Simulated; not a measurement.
The numbers below are computed, except where a source is named.
Task: The mean radii <r> (bohr) of the occupied orbitals of an atom or ion are listed with their occupations. Level of theory: non-relativistic Kohn-Sham, PBE, spin-polarised, spherical densities, point nucleus (a radial shooting solver on a logarithmic mesh with Libxc functionals).

orbital  occ.      <r>
1s up       1  0.01699
1s down     1  0.01699
2s up       1  0.07122
2s down     1  0.07122
2p up       3  0.06008
2p down     3  0.06008
3s up       1   0.1778
3s down     1   0.1778
3p up       3   0.1688
3p down     3   0.1688
3d up       5   0.1465
3d down     5   0.1465
4s up       1   0.3816
4s down     1   0.3816
4p up       3   0.3818
4p down     3   0.3817
4d up       5   0.3796
4d down     5   0.3794
4f up       7   0.3699
4f down     7   0.3695
5s up       1   0.7827
5s down     1   0.7820
5p up       3   0.8131
5p down     3   0.8127
5d up       5   0.8874
5d down     2   0.8883

Name the element and its charge. Open shells, if any, are filled with parallel spins first.

Result: Z = 89, actinium, charge +14: Ac14+ in [Xe] 4f14 5d7. The 1s radius gives Z: for a bare nucleus <r> = 1.5/Z, 0.01685 bohr for Z = 89, and screening makes it slightly larger (0.01699 here). The occupations add up to 75, and the charge is Z minus that.

Timing: the run behind this took 0.28 s on one thread (processor not recorded).
